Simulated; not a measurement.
Cu(py)(OtBu) (C9H14CuNO). Charge 0, multiplicity 1. Geometry PBE-D4/def2-SVP.

Cartesian coordinates in Å:
```
Cu -0.223 0.522 -0.420
N -0.141 1.876 0.858
C 0.289 1.622 2.126
C 0.365 2.613 3.107
C -0.013 3.927 2.788
C -0.456 4.193 1.481
C -0.506 3.153 0.551
H 0.576 0.581 2.341
H 0.720 2.347 4.114
H 0.038 4.727 3.541
H -0.764 5.204 1.174
H -0.849 3.326 -0.481
O -0.341 -0.682 -1.738
C -0.020 -2.038 -1.551
C -0.977 -2.676 -0.521
C -0.186 -2.734 -2.918
C 1.438 -2.187 -1.065
H -0.802 -3.765 -0.387
H -0.848 -2.179 0.466
H -2.028 -2.523 -0.842
H -1.228 -2.608 -3.276
H 0.045 -3.818 -2.870
H 0.486 -2.260 -3.662
H 1.552 -1.693 -0.074
H 2.123 -1.681 -1.776
H 1.752 -3.247 -0.963
```

The 6-31G sets use Cartesian d functions. B3LYP takes the VWN-RPA correlation. Single mean-field runs in def2-TZVP are fitted with def2-universal-jkfit. The restricted singlet is unstable towards broken spin symmetry in Hartree–Fock (as tested in another run); at HF/6-31G, PBE-D4/def2-SVP, PBE-D4/def2-TZVP, B97M-V/def2-TZVP and others this wasn't settled.

(1) Estimate the orbital energies around the gap (eV) with HF/6-31G, PBE-D4/def2-SVP, PBE-D4/def2-TZVP, B97M-V/def2-TZVP, B3LYP-D4/6-31G.

## Answers

(1) 
```tsv
orbital	HF/6-31G	PBE-D4/def2-SVP	PBE-D4/def2-TZVP	B97M-V/def2-TZVP	B3LYP-D4/6-31G
HOMO−5	-11.29	-5.81	-6.03	-6.27	-6.48
HOMO−4	-11.22	-5.28	-5.61	-5.78	-5.72
HOMO−3	-10.72	-5.27	-5.61	-5.78	-5.61
HOMO−2	-9.58	-5.17	-5.39	-5.58	-5.59
HOMO−1	-8.61	-4.31	-4.59	-4.69	-4.96
HOMO	-7.98	-4.01	-4.26	-4.47	-4.71
LUMO	1.57	-2.71	-2.86	-2.77	-1.87
LUMO+1	2.46	-2.17	-2.30	-2.11	-1.21
LUMO+2	3.54	-0.35	-0.56	-0.52	0.71
LUMO+3	3.74	0.59	0.13	0.18	0.80
LUMO+4	3.89	0.76	0.42	0.53	1.26
LUMO+5	5.63	1.41	1.06	1.23	2.06
```

Cost: 5 timed runs behind this (inputs of 26 atoms) took 8 to 15 s of wall time each (median 13 s), on one NVIDIA H100 GPU, with 2 threads of AMD EPYC 7R13. For example: PBE-D4/def2-SVP single point, 8 s; PBE-D4/def2-TZVP single point, 13 s; B3LYP-D4/6-31G single point, 15 s; B97M-V/def2-TZVP single point, 15 s. Each time covers all that its run computed. The hosts and some GPUs were shared, and the program was a development build.
